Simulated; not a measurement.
Values are calculated unless marked as measured or tabulated.
Species: U LXX. Configuration: [Ar] 3d5. Code: a radial shooting solver on a logarithmic mesh with Libxc functionals. Model: Dirac Kohn-Sham, PBE, spin-unpolarised, spherical densities, point nucleus; open shells are shared between the two j in proportion to 2j + 1.

Radial electron density D(r) = 4 pi r^2 rho(r):

```
   r/bohr * D(r) (the largest magnitude, 165, reaches the edge; | marks zero)
0.0008699 |     *
 0.001106 |        *
 0.001395 |           *
 0.001759 |              *
 0.002218 |                   *
 0.002797 |                        *
 0.003528 |                              *
 0.004485 |                                    *
 0.005656 |                                          *
 0.007132 |                                             *
 0.008995 |                                              *
  0.01134 |                                             *
  0.01431 |                                          *
  0.01819 |                                        *
  0.02293 |                                          *
  0.02892 |                                                *
  0.03648 |                                                      *
    0.046 |                                                     *
  0.05801 |                                            *
  0.07375 |                                  *
    0.093 |                                 *
   0.1173 |                                    *
   0.1479 |                                *
   0.1865 |                 *
   0.2371 |     *
   0.2991 |*
   0.3771 *
   0.4756 *
```

D(r) has 3 maxima, at r = 0.00878, 0.0405, 0.121 bohr, and minima at 0.0185, 0.0852 bohr, inside which lie 2.10, 11.09 electrons.

Run time: the calculation behind this took 0.08 s (wall time) on one thread (processor not recorded).
